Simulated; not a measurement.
Calculated with an electronic-structure code (gas phase, PBE0-D4/def2-TZVP geometries, no zero-point term in ΔE). CCSD(T)/CBS adds triple-zeta CCSD(T) − MP2 to the extrapolated MP2 energy (def2 sets, frozen cores). This one scheme is used for every species. DFT in def2-TZVPP. One conformer a species, not always the lowest.

Reaction (ligand exchange at a B–C bond): `CBC(C)=O` + `NC[SiH3]` → `CBNC[SiH3]` + acetaldehyde

| level | ΔE (kJ/mol) | difference from CCSD(T)/CBS |
| --- | --- | --- |
| PBE-D4 | -142.6 | 7.1 |
| ωB97X-V | -147.6 | 2.1 |
| HF/def2-TZVPP | -153.3 | -3.6 |
| MP2/def2-TZVPP | -155.0 | -5.3 |
| SCS-MP2/def2-TZVPP | -154.7 | -5.0 |
| CCSD/def2-TZVPP | -153.2 | -3.5 |
| HF/def2-QZVPP | -153.2 | -3.5 |
| SCS-MP2/def2-QZVPP | -153.2 | -3.5 |
| HF/CBS(def2) | -153.2 | -3.5 |
| MP2/CBS(def2) | -152.3 | -2.6 |
| CCSD(T)/CBS | -149.7 | 0 |

Largest T1 diagnostic among the species: 0.017.

From PBE to PBE0 (25 % exact exchange), in def2-TZVPP and without D4, ΔE moves by −5.5 kJ/mol.

CCSD(T)/CBS has its own doubt, a few kJ/mol and more with outer-core shells, so smaller differences from it don't rank the levels.

Wall times of runs on species here (7 to 15 atoms): PBE-D4/def2-TZVPP single point (4 runs), 0.8 to 3.7 s each; CCSD(T)/def2-TZVPP single point (4 runs), 8.5 s to 3.8 min each. They ran on 2 to 4 threads of various Arm Neoverse and Intel Xeon processors. The hosts were shared with other jobs. The program was a development build.
